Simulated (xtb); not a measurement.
The aim was a calculation of ClIn, charge +1, doublet, geometry from GFN2-xTB (such geometries of metal compounds can be far from the true shape) (a state made from the parent by changing its charge; the spin is typed, not shown lowest), atoms displaced at random by about 0.06 Å a coordinate with GFN2-xTB (xtb).

The xtb input:
```
$ xtb mol.xyz --gfn 2 --chrg 1 --uhf 1 --opt --alpb hexne --json

# file mol.xyz
2

In    -0.00569662    -0.02805150    -0.67300619
Cl     0.11320527    -0.02634514     1.88555730
```

It wrote (shortened):

```
   ID    Z sym.   atoms
    1   49 In     1
    2   17 Cl     2

           -------------------------------------------------
          |                Calculation Setup                |
           -------------------------------------------------

########################################################################
[ERROR] Program stopped due to fatal error
-2- Could not setup defaults
-1- solv_model_loadInternalParam: solvent: 'hexne' is not parametrized
########################################################################
```

What went wrong, and how is it mended?

The solvent name is misspelt. The program stops before any SCF cycle: `-1- solv_model_loadInternalParam: solvent: 'hexne' is not parametrized`. Mend: a solvent from the ALPB list, or none as in the mended run.
```diff
-$ xtb mol.xyz --gfn 2 --chrg 1 --uhf 1 --opt --alpb hexne --json
+$ xtb mol.xyz --gfn 2 --chrg 1 --uhf 1 --opt --json
```
The mended run converges to -5.34711 Eh.
